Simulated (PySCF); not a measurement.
C5H9FNSi (doublet state).
Geometry (GFN2-xTB, Å), atoms numbered from 1 in this order:
```
atom  x, y, z in Å
C1    -2.6045   -0.5200   -0.1390
C2    -1.2535    0.0586    0.0488
C3    -0.8705    1.3449    0.3671
C4     0.5100    1.4077    0.4228
N5     1.0641    0.1729    0.1700
Si6    2.7382   -0.2391   -0.0630
C7     0.0006   -0.7316   -0.1372
F8     0.1346   -1.1925   -1.4675
H9    -3.3628    0.2499   -0.0260
H10   -2.6944   -0.9652   -1.1315
H11   -2.7939   -1.3106    0.5910
H12   -1.5329    2.1702    0.5461
H13    1.1445    2.2423    0.6411
H14    3.0761   -0.3283   -1.4841
H15    2.9137   -1.5320    0.6007
H16    3.4568    0.8456    0.5994
H17    0.0668   -1.6606    0.4513
```

Identity: `C[C]1C=CN([SiH3])[C@@H]1F` [radical].

Computed with UKS B3LYP, pcH-1 on C F H N Si, non-relativistic, mean-field spin-orbit, GIAO (PySCF 2.14.0). Isolated species at its GFN2-xTB geometry, gas phase. A GFN2-xTB geometry isn't a minimum of the functional, and hyperfine couplings can be far from their values at a DFT geometry. The SCF solution wasn't tested for stability.

The largest Mulliken spin populations are on C4 (+0.53), C2 (+0.53), C3 (-0.19) and N5 (+0.06). The angles at C4 add up to 360.0°, so it is planar.

**Question.** McConnell's relation a(H) = Q·ρ ties the coupling of a proton on a planar π carbon to the spin population of that carbon. What Q do the computed values give?

**Answer.** 
```json
{"H": "H12", "C": "C3", "ρ(C)": "-0.188", "a(H) (G)": "+2.49", "a/ρ (G)": "-13.2"}
{"H": "H13", "C": "C4", "ρ(C)": "+0.531", "a(H) (G)": "-13.67", "a/ρ (G)": "-25.7"}
```

A least-squares line through the origin gives Q = -24.3 G with Mulliken populations. In McConnell's picture π spin on carbon polarises the C–H bond and leaves opposite spin at the proton, which makes Q negative, as found here. Where ρ is negative the coupling is positive.

**Question.** How do the β-proton couplings of this frozen conformer go with θ, the angle between the C–H bond and the normal to the plane of the spin centre's three neighbours, both seen down the bond from centre to carbon?

**Answer.** 
| β H | on | centre | θ (°) | cos²θ | a (G) |
| --- | --- | --- | --- | --- | --- |
| H9 | C1 | C2 | 87 | 0.00 | +0.55 |
| H10 | C1 | C2 | 34 | 0.69 | +20.76 |
| H11 | C1 | C2 | 27 | 0.79 | +21.38 |
| H17 | C7 | C2 | 36 | 0.65 | +21.09 |

Fitting the Heller–McConnell form a = ρ(B0 + B2 cos²θ), with Mulliken ρ = 0.53, gives B0 = 1.6 G and B2 = 53.4 G, with a largest miss of 1.9 G. By this fit the coupling would be 29.2 G at θ = 0° and 0.8 G at 90°.

**Question.** What would the freely rotating methyl group on C1 show?

**Answer.** Three equal couplings, a 1:3:3:1 quartet. The mean of the three values of this geometry estimates the splitting: 14.2 G, or 39.9 MHz (three bonds 120° apart have a mean cos²θ of 1/2 at any torsion).

Couplings in gauss use g_iso = 2.0024.

Hardware: one thread, Arm Neoverse V2 (aarch64), no GPU, on a shared host. Cost: 84 s of wall time (with the writing of density and orbital grids), 1.1 GiB resident at most.
